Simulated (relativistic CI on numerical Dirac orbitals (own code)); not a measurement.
# Forbidden transitions in Ds²²⁺

Calculated at this level of theory: Dirac-Coulomb-Breit CI, separate exchange-only KLI orbitals for each configuration, a model potential for QED, unscaled Slater integrals (own radial code, finite nucleus).

Configurations in the expansion (outside the closed core [Kr] 4d10 4f14 5p6 5d10): 5s2 5f8 6s2, 5s2 5f10, 5s2 5f9 6s, 5s2 5f6 6s2 6p2, 5s2 5f8 6s 6p, 5s2 5f7 6s2 7s, 5s 5f9 6s2, 5f10 6s2. The list is cut by size and lacks configurations that can hold low levels.

```csv
λ vac (nm),Lower,Upper,Type,A (s⁻¹),log gf
104.00,5s2 5f8 6s2 7F_6 [1],5s2 5f8 6s2 5H_7 [33],M1,1.01e+02,-6.61
110.53,5s2 5f8 6s2 7F_6 [1],5s2 5f8 6s2 5G_6 [30],M1,2.20e+02,-6.28
119.37,5s2 5f8 6s2 7F_6 [1],5s2 5f8 6s2 3H_6 [24],M1,2.24e+02,-6.21
129.37,5s2 5f8 6s2 7F_6 [1],5s2 5f8 6s2 3I_7 [21],M1,8.95e+01,-6.47
131.80,5s2 5f8 6s2 5D_4 [2],5s2 5f8 6s2 5D_3 [22],M1,3.17e+02,-6.24
139.50,5s2 5f8 6s2 3P_2 [3],5s2 5f8 6s2 5F_1 [32],M1,4.89e+02,-6.37
140.60,5s2 5f8 6s2 7F_6 [1],5s2 5f8 6s2 5G_5 [17],M1,1.23e+03,-5.40
143.06,5s2 5f8 6s2 3P_2 [3],5s2 5f8 6s2 3P_2 [31],M1,1.04e+03,-5.80
151.79,5s2 5f8 6s2 7F_5 [4],5s2 5f8 6s2 3G_5 [34],M1,6.45e+02,-5.61
156.10,5s2 5f8 6s2 7F_6 [1],5s2 5f8 6s2 5H_5 [12],M1,1.37e+03,-5.26
156.30,5s2 5f8 6s2 5D_4 [2],5s2 5f8 6s2 5G_5 [17],M1,8.74e+02,-5.45
160.99,5s2 5f8 6s2 3P_2 [3],5s2 5f8 6s2 5P_2 [25],M1,6.51e+02,-5.90
164.27,5s2 5f8 6s2 5D_4 [2],5s2 5f8 6s2 5G_3 [14],M1,7.41e+02,-5.68
166.44,5s2 5f8 6s2 3P_2 [3],5s2 5f8 6s2 5D_3 [22],M1,4.21e+02,-5.91
171.94,5s2 5f8 6s2 7F_6 [1],5s2 5f8 6s2 3I_7 [11],M1,7.39e+02,-5.31
176.48,5s2 5f8 6s2 7F_5 [4],5s2 5f8 6s2 3H_5 [27],M1,1.67e+03,-5.07
178.39,5s2 5f8 6s2 7F_6 [7],5s2 5f8 6s2 5H_7 [33],M1,3.12e+02,-5.65
179.02,5s2 5f8 6s2 5D_0 [6],5s2 5f8 6s2 5F_1 [32],M1,1.33e+03,-5.72
180.30,5s2 5f8 6s2 7F_3 [5],5s2 5f8 6s2 3P_2 [31],M1,8.90e+02,-5.66
189.77,5s2 5f8 6s2 7F_5 [4],5s2 5f8 6s2 3H_6 [24],M1,1.08e+02,-6.12
198.50,5s2 5f8 6s2 7F_6 [7],5s2 5f8 6s2 5G_6 [30],M1,1.32e+03,-4.99
201.71,5s2 5f8 6s2 3P_2 [3],5s2 5f8 6s2 3F_2 [19],M1,7.91e+02,-5.62
205.32,5s2 5f8 6s2 7F_1 [8],5s2 5f8 6s2 5F_1 [32],M1,5.97e+02,-5.95
209.88,5s2 5f8 6s2 7F_6 [7],5s2 5f8 6s2 3H_5 [27],M1,9.47e+02,-5.16
216.21,5s2 5f8 6s2 7F_3 [5],5s2 5f8 6s2 5F_4 [23],M1,1.74e+02,-5.96
221.80,5s2 5f8 6s2 3P_2 [3],5s2 5f8 6s2 5G_3 [14],M1,3.11e+02,-5.79
222.33,5s2 5f8 6s2 5D_4 [2],5s2 5f8 6s2 3H_4 [9],M1,1.97e+03,-4.88
223.03,5s2 5f8 6s2 3H_4 [9],5s2 5f8 6s2 3G_5 [34],M1,3.08e+02,-5.60
228.95,5s2 5f8 6s2 7F_6 [7],5s2 5f8 6s2 3H_6 [24],M1,2.59e+03,-4.58
241.43,5s2 5f8 6s2 7F_1 [8],5s2 5f8 6s2 7F_0 [26],M1,5.20e+03,-5.34
243.63,5s2 5f8 6s2 7F_5 [4],5s2 5f8 6s2 7F_4 [18],M1,3.34e+03,-4.57
249.41,5s2 5f8 6s2 7F_6 [1],5s2 5f8 6s2 7F_6 [7],M1,2.09e+03,-4.60
256.87,5s2 5f8 6s2 7F_3 [5],5s2 5f8 6s2 7F_2 [20],M1,2.54e+03,-4.90
263.22,5s2 5f8 6s2 3I_7 [11],5s2 5f8 6s2 5H_7 [33],M1,1.08e+03,-4.77
280.76,5s2 5f8 6s2 3H_4 [9],5s2 5f8 6s2 3H_5 [27],M1,2.58e+02,-5.47
284.60,5s2 5f8 6s2 7F_3 [5],5s2 5f8 6s2 3F_2 [19],M1,3.92e+02,-5.62
287.77,5s2 5f8 6s2 7F_3 [5],5s2 5f8 6s2 7F_4 [18],M1,6.31e+02,-5.15
303.18,5s2 5f8 6s2 7F_5 [4],5s2 5f8 6s2 5H_5 [12],M1,2.40e+02,-5.44
320.09,5s2 5f8 6s2 3K_8 [13],5s2 5f8 6s2 5H_7 [33],M1,3.90e+02,-5.05
321.78,5s2 5f8 6s2 7F_6 [1],5s2 5f8 6s2 7F_5 [4],M1,9.51e+02,-4.79
323.23,5s2 5f8 6s2 7F_6 [7],5s2 5f8 6s2 3H_6 [16],M1,2.41e+02,-5.31
326.31,5s2 5f8 6s2 7F_3 [5],5s2 5f8 6s2 5G_3 [14],M1,2.31e+02,-5.59
330.82,5s2 5f8 6s2 5D_4 [2],5s2 5f8 6s2 7F_3 [5],M1,1.27e+03,-4.84
417.86,5s2 5f8 6s2 5D_4 [2],5s2 5f8 6s2 7F_5 [4],M1,2.44e+02,-5.15
435.19,5s2 5f8 6s2 3P_2 [3],5s2 5f8 6s2 7F_1 [8],M1,8.63e+02,-5.13
```

Terms are leading LS components. Brackets give the number of a level in order of energy, since labels repeat. The list gives strong lines, with weight on those to low levels, among the lowest 400 of 9554 levels, so that lines to higher ones, which can be the strongest, are missing. Levels whose partners in the same complex of configurations lie outside the list can be far off, and so can their lines. Rates are taken at the computed energies, electric ones in the length gauge.

At this charge energies of transitions that change n are usually good to better than 1 %, and those within a shell (Δn = 0) to a few per cent. Terms inside the open d or f shell come out 10 to 20 % too wide with unscaled integrals.

LS names give the leading component of a level, which can be under half, so a name can repeat, a term be missing and a line seem to break the LS rules.

The run behind this took 28 s of wall time on one thread (processor not recorded).
